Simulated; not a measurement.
Relaxation path of [TiF4]+ (intended: bonds Ti1–F2, Ti1–F3, Ti1–F4, Ti1–F5) (every atom displaced at random, sigma 0.30 A). Method: B3LYP (VWN5)/def2-TZVP, unrestricted as run.

```xyz
5

Ti     0.0843    -0.2167    -0.2266
F      1.1137     0.7544    -0.7516
F      0.8981    -1.0519     0.8519
F     -1.1911    -0.7687    -1.0649
F     -0.9051     1.2829     1.1911
```
Charge +1, spin multiplicity 2.

Energy above the end point at the optimiser's evaluations (trial steps that it rejected included):

| evaluation | kcal/mol |
|---|---|
| 1 | 48.29 |
| 2 | 13.31 |
| 3 | 8.65 |
| 4 | 6.58 |
| 5 | 5.79 |
| 6 | 5.17 |
| 7 | 3.33 |
| 8 | 4.45 |
| 9 | 0.97 |
| 10 | 1.50 |
| 11 | 0.17 |
| 12 | 0.00 |
| 13 | 0.00 |

Distances along the way (Å):

```tsv
evaluation	Ti1–F5	Ti1–F4	Ti1–F2
1	2.29	1.62	1.51
3	1.99	1.72	1.72
5	2.13	1.74	1.71
8	1.95	1.79	1.73
10	1.90	1.93	1.69
13	1.86	1.86	1.70
```

Outcome: the intended bonds are there; minimum (C2v). The multiplicity was held at 2; other spin states were not compared, and one may lie lower. <S²> = 0.77.
